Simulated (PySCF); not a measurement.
Magnetic shielding above rings: a mixed set.

Probes without a nucleus sit at each ring's centroid and 1 Å off its mean plane on both sides; NICS is minus the shielding there, NICSzz its component along the normal. Level: GIAO PBE0/pcSseg-1 (PySCF, non-relativistic, gas phase) on the GFN2-xTB geometries, one conformer each. Atom numbers follow the mapped SMILES.

Question: Order these rings by mean NICS(1)zz, lowest (most negative) first (ppm).
A. ring C2–C3–C4–C9 in `[CH2:1]=[C:2]1[CH2:3][C@@H:4]([C:5]([F:6])([F:7])[F:8])[C@@H:9]1[CH2:10][CH3:11]`
B. ring P3–C4–C5–P6–C7–C8 in `[CH3:1][NH:2][P:3]1[CH2:4][CH2:5][PH:6][CH2:7][CH2:8]1`
C. ring C5–C6–C7–C8 in `[CH3:1][CH2:2][C:3]1=[CH:4][C@@H:5]2[CH:6]=[CH:7][C@:8]12[CH2:9][CH3:10]`
D. ring Si3–C4–C5–C8 in `[CH3:1][O:2][Si@H:3]1[CH2:4][C@@:5]([CH3:6])([F:7])[CH2:8]1`
E. ring C6–C7–C8–C9–O10 in `[CH3:1][N:2]([SiH3:3])[CH2:4][SiH2:5][c:6]1[cH:7][cH:8][cH:9][o:10]1`
F. ring C2–C3–P4–C5–C6–C10 in `[Cl:1][c:2]1[cH:3][p:4][cH:5][c:6]([CH:7]2[CH2:8][CH2:9]2)[cH:10]1`

Answer: E (-27.9), F (-23.9), C (-1.0), D (1.4), A (2.8), B (4.6).

```
                        SMILES                                                    ring  NICS(0)  NICS(1)  NICS(1)zz  HOMA  rms pucker (Å)  ring atoms with four or more neighbours
      CN([SiH3])C[SiH2]c1ccco1       5-membered ring with O; formal bonds all aromatic    -11.9    -10.9      -27.9  0.48            0.00                                        0
             Clc1cpcc(C2CC2)c1       6-membered ring with P; formal bonds all aromatic     -7.7    -10.1      -23.9  0.95            0.00                                        0
      CCC1=C[C@@H]2C=C[C@]12CC  4-membered carbocycle; formal bonds 1 double, 3 single     -1.2     -1.8       -1.0     –            0.00                                        2
       CO[Si@H]1C[C@@](C)(F)C1        4-membered ring with Si; formal bonds all single     -2.8     -2.4        1.4     –            0.11                                        4
C=C1C[C@@H](C(F)(F)F)[C@@H]1CC          4-membered carbocycle; formal bonds all single      2.1     -0.9        2.8     –            0.03                                        3
                    CNP1CCPCC1       6-membered ring with 2 P; formal bonds all single     -4.0     -4.4        4.6     –            0.51                                        4
```

NICS(0) gives another order. The isotropic NICS(1) gives another order. HOMA uses Krygowski's 1993 parameters; it is left out where a ring has a four-coordinate atom, a triple bond, no multiple bond or a kind of bond without parameters. NICS(1) and NICS(1)zz are means over the two faces.

Run times: 6 timed runs behind this (PBE0/pcSseg-1 NMR shielding; inputs of 18 to 24 atoms) needed 40 s to 3.1 min of wall time each (median 93 s), on one thread of Arm Neoverse V1 or Intel Xeon at 2.5 GHz (where recorded). Some hosts were shared with other jobs, which can slow a run.
